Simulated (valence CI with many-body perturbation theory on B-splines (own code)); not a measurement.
## E1 transitions of Ds¹⁰⁵⁺

Level of theory: relativistic CI+MBPT: three valence electrons over a frozen Dirac-Fock core [He], a basis of 11 s, 11 p, 10 d, 8 f, 5 g, 2 h functions for each j, with the one-electron correlation potential Σ1, the two-electron term Σ2, the three-electron term Σ3, Breit, model QED; selected CI, second order for the rest, scaled by the run's own slope (own B-spline code, finite nucleus).

The last digits are not significant, and no measured levels were compared; by estimate large intervals hold to a few tenths of a per cent, small ones and those within an open d or f shell to about a per cent.

Lines 51 to 100 of 531 in falling wavelength, among levels below 372870 × 10³ cm⁻¹, chosen from the strongest by gf and those to the six lowest levels. Wavelengths and rates use the calculated energies. Electric multipoles are in the length gauge, E1 and E2 with the static RPA response of the core. Weak lines are less certain than strong ones. Lines between different terms over intervals too small for the method are left out, as are lines whose strength nearly cancels. The highest levels of a list are the least certain.

Levels are named by their leading jj configuration (3d3/2^4 stands for four electrons in 3d with j = 3/2), which in mixed levels can hold well under half, so a name can repeat and another be missing. Letters in brackets count levels of one name in rising energy.

| λ vac (Å) | Upper | Lower | A (s⁻¹) | S (a.u.) |
| --- | --- | --- | --- | --- |
| 19.01 | (2p1/2 2p3/2 3d5/2) J=3/2 [b] | (2s 2p1/2 5s) J=3/2 | 1.32e+12 | 1.78e-02 |
| 19.00 | (2s 2p1/2 5p3/2) J=3/2 [a] | (2p1/2 2p3/2 3p3/2) J=1/2 [b] | 3.15e+12 | 4.27e-02 |
| 18.99 | (2s 2p1/2 5p3/2) J=3/2 [b] | (2s 2p1/2 5s) J=1/2 [b] | 3.62e+12 | 4.89e-02 |
| 18.90 | (2s 2p1/2 5p3/2) J=1/2 | (2s 2p1/2 5s) J=1/2 [b] | 4.82e+12 | 3.21e-02 |
| 18.85 | (2p1/2^2 5p3/2) J=3/2 | (2p1/2^2 5s) J=1/2 | 9.24e+12 | 1.22e-01 |
| 18.77 | (2s 2p1/2 5p3/2) J=5/2 | (2s 2p1/2 5s) J=3/2 | 9.39e+12 | 1.84e-01 |
| 18.73 | (2s^2 5d3/2) J=3/2 | (2s 2p3/2 3d3/2) J=1/2 [b] | 3.08e+12 | 3.99e-02 |
| 18.72 | (2p1/2^2 2p3/2) J=3/2 | (2s 2p1/2 2p3/2) J=5/2 | 1.41e+11 | 1.82e-03 |
| 18.67 | (2s 2p1/2 5p3/2) J=3/2 [a] | (2s 2p1/2 5s) J=1/2 [a] | 5.51e+12 | 7.08e-02 |
| 18.66 | (2s 2p1/2 5d3/2) J=3/2 [a] | (2p1/2 2p3/2 3d3/2) J=1/2 [a] | 1.46e+12 | 1.87e-02 |
| 18.64 | (2s 2p1/2 5p3/2) J=3/2 [b] | (2s 2p1/2 5s) J=3/2 | 2.91e+12 | 3.72e-02 |
| 18.62 | (2s 2p3/2 3d5/2) J=3/2 [b] | (2s^2 5s) J=1/2 | 5.01e+12 | 6.39e-02 |
| 17.44 | (2p1/2 2p3/2 3d5/2) J=5/2 [b] | (2p1/2 2p3/2 3p3/2) J=3/2 [b] | 8.94e+11 | 1.40e-02 |
| 17.41 | (2p1/2 2p3/2 3d5/2) J=7/2 [b] | (2p1/2 2p3/2 3p3/2) J=5/2 [b] | 1.00e+12 | 2.09e-02 |
| 17.30 | (2p1/2^2 3d5/2) J=5/2 | (2p1/2^2 3p3/2) J=3/2 | 1.25e+12 | 1.92e-02 |
| 17.23 | (2s 2p3/2 3d5/2) J=7/2 [a] | (2s 2p3/2 3p3/2) J=5/2 [a] | 1.04e+12 | 2.10e-02 |
| 17.21 | (2s 2p1/2 3d5/2) J=5/2 [a] | (2s 2p1/2 3p3/2) J=3/2 [a] | 1.30e+12 | 1.96e-02 |
| 17.21 | (2s 2p1/2 3d5/2) J=7/2 | (2s 2p1/2 3p3/2) J=5/2 | 1.30e+12 | 2.62e-02 |
| 17.17 | (2p1/2 2p3/2 3d5/2) J=7/2 [a] | (2p1/2 2p3/2 3p3/2) J=5/2 [a] | 1.31e+12 | 2.62e-02 |
| 17.13 | (2s 2p3/2 3d5/2) J=5/2 [b] | (2s 2p3/2 3p3/2) J=3/2 [b] | 1.14e+12 | 1.70e-02 |
| 17.12 | (2s 2p1/2 3d5/2) J=5/2 [b] | (2s 2p1/2 3p3/2) J=3/2 [b] | 1.13e+12 | 1.68e-02 |
| 17.08 | (2p1/2 2p3/2 3d5/2) J=9/2 | (2p1/2 2p3/2 3p3/2) J=7/2 | 1.33e+12 | 3.26e-02 |
| 17.02 | (2s 2p3/2 3d5/2) J=9/2 | (2s 2p3/2 3p3/2) J=7/2 | 1.36e+12 | 3.32e-02 |
| 16.96 | (2s^2 3d5/2) J=5/2 | (2s^2 3p3/2) J=3/2 | 1.40e+12 | 2.02e-02 |
| 16.92 | (2s 2p3/2 3d5/2) J=7/2 [b] | (2s 2p3/2 3p3/2) J=5/2 [b] | 1.40e+12 | 2.69e-02 |
| 16.71 | (2p1/2 2p3/2 3d5/2) J=5/2 [a] | (2p1/2 2p3/2 3p3/2) J=3/2 [a] | 9.28e+11 | 1.28e-02 |
| 9.692 | (2s 2p1/2 4d3/2) J=3/2 [b] | (2s 2p1/2 4p1/2) J=1/2 [b] | 1.34e+13 | 2.41e-02 |
| 9.668 | (2s 2p1/2 4d3/2) J=1/2 | (2s 2p1/2 4p1/2) J=1/2 [b] | 2.03e+13 | 1.81e-02 |
| 9.564 | (2s^2 4d3/2) J=3/2 | (2s^2 4p1/2) J=1/2 | 2.48e+13 | 4.28e-02 |
| 9.561 | (2p1/2^2 4d3/2) J=3/2 | (2p1/2^2 4p1/2) J=1/2 | 2.50e+13 | 4.31e-02 |
| 9.538 | (2s 2p1/2 4d3/2) J=3/2 [a] | (2s 2p1/2 4p1/2) J=1/2 [a] | 2.43e+13 | 4.17e-02 |
| 9.534 | (2s 2p1/2 4d3/2) J=5/2 | (2s 2p1/2 4p1/2) J=3/2 | 2.50e+13 | 6.41e-02 |
| 9.497 | (2s 2p1/2 4p3/2) J=3/2 [b] | (2s 2p1/2 4s) J=1/2 [b] | 1.59e+13 | 2.68e-02 |
| 9.487 | (2s 2p1/2 4p3/2) J=1/2 | (2s 2p1/2 4s) J=1/2 [b] | 2.43e+13 | 2.05e-02 |
| 9.479 | (2s 2p1/2 4d3/2) J=3/2 [b] | (2s 2p1/2 4p1/2) J=3/2 | 1.13e+13 | 1.90e-02 |
| 9.434 | (2p1/2^2 4p3/2) J=3/2 | (2p1/2^2 4s) J=1/2 | 2.89e+13 | 4.79e-02 |
| 9.403 | (2s 2p1/2 4p3/2) J=3/2 [a] | (2s 2p1/2 4s) J=1/2 [a] | 2.86e+13 | 4.69e-02 |
| 9.394 | (2s^2 4p3/2) J=3/2 | (2s^2 4s) J=1/2 | 2.94e+13 | 4.81e-02 |
| 9.383 | (2s 2p1/2 4p3/2) J=5/2 | (2s 2p1/2 4s) J=3/2 | 2.84e+13 | 6.96e-02 |
| 9.366 | (2s 2p1/2 4p3/2) J=3/2 [b] | (2s 2p1/2 4s) J=3/2 | 1.30e+13 | 2.11e-02 |
| 7.734 | (2s^2 6s) J=1/2 | (2s 2p3/2 3d5/2) J=3/2 [b] | 3.26e+13 | 1.49e-02 |
| 7.727 | (2s 2p1/2 6s) J=3/2 | (2s 2p1/2 5p3/2) J=3/2 [b] | 9.93e+12 | 9.04e-03 |
| 7.722 | (2s 2p1/2 6s) J=1/2 [b] | (2s 2p1/2 5p3/2) J=1/2 | 1.66e+13 | 7.56e-03 |
| 7.715 | (2s 2p1/2 6p1/2) J=3/2 | (2s 2p1/2 5d3/2) J=3/2 [b] | 9.73e+12 | 8.82e-03 |
| 7.706 | (2s 2p1/2 6s) J=1/2 [b] | (2s 2p1/2 5p3/2) J=3/2 [b] | 2.57e+13 | 1.16e-02 |
| 7.705 | (2s 2p1/2 6s) J=3/2 | (2s 2p1/2 5p3/2) J=5/2 | 5.00e+13 | 4.52e-02 |
| 7.700 | (2s 2p1/2 6s) J=1/2 [a] | (2s 2p1/2 5p3/2) J=3/2 [a] | 6.27e+13 | 2.83e-02 |
| 7.700 | (2s 2p1/2 6p1/2) J=3/2 | (2s 2p1/2 5d3/2) J=5/2 | 3.27e+13 | 2.94e-02 |
| 7.697 | (2s 2p1/2 6p1/2) J=1/2 [a] | (2s 2p1/2 5d3/2) J=3/2 [a] | 4.36e+13 | 1.96e-02 |
| 7.697 | (2s^2 6p1/2) J=1/2 | (2s^2 5d3/2) J=3/2 | 4.38e+13 | 1.97e-02 |

Time and hardware: the run behind this took 1.8 min (wall time) on one thread of Arm Neoverse V1. The host was shared, so the time is rough.
